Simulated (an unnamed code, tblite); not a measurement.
Cost and result up the ladder for ZrCp2(CN)2 (C12H10N2Zr) (25 atoms). The state is a singlet with charge 0. Geometry: PBE-D4/def2-SVP.

Cartesian coordinates in Å:
```
Zr 0.387 -0.086 -0.093
C -1.214 -0.153 1.829
C -0.002 0.392 2.341
C 0.996 -0.630 2.295
C 0.401 -1.805 1.755
C -0.964 -1.508 1.450
H -2.175 0.371 1.750
H 0.150 1.418 2.700
H 2.041 -0.519 2.607
H 0.903 -2.764 1.585
H -1.690 -2.207 1.017
C -1.709 0.390 -1.345
C -0.807 -0.129 -2.318
C 0.269 0.798 -2.460
C 0.018 1.907 -1.600
C -1.195 1.651 -0.896
H -2.645 -0.080 -1.020
H -0.904 -1.084 -2.848
H 1.146 0.669 -3.106
H 0.658 2.789 -1.486
H -1.668 2.321 -0.167
C 2.168 1.232 0.257
N 3.125 1.898 0.439
C 1.144 -1.953 -1.078
N 1.570 -2.918 -1.608
```

The unnamed code on 2 threads of AMD EPYC 7R13 on a shared host and a share (18 GiB) of an NVIDIA H100 80GB HBM3. Times are rough, summed over both states, and most runs start from the orbitals of an earlier one. PBE0-D4/def2-TZVP serves as the yardstick here, not as an exact answer. The other state is a triplet.

In the def2 sets Zr takes a core potential; there is no spin–orbit coupling. The xTB rows come from tblite. Single mean-field runs in def2-TZVP are fitted with def2-universal-jkfit.

xTB has no spin-polarisation term.

```tsv
level	functions	vertical triplet (eV)	difference from PBE0-D4/def2-TZVP (eV)
GFN2-xTB	75	2.28	-1.06
GFN1-xTB	85	2.14	-1.20
PBE-D4/def2-TZVP (with forces)	534	3.02	-0.32
PBE0-D4/def2-TZVP (with forces)	534	3.33	0.00
r2SCAN-D4/def2-TZVP	534	3.10	-0.23
```

(1) Estimate how long each takes.

Answers

(1) PBE-D4/def2-TZVP (with forces) 18 s; r2SCAN-D4/def2-TZVP 20 s; PBE0-D4/def2-TZVP (with forces) 20 s. On shared hardware such times vary by a factor of up to 3.
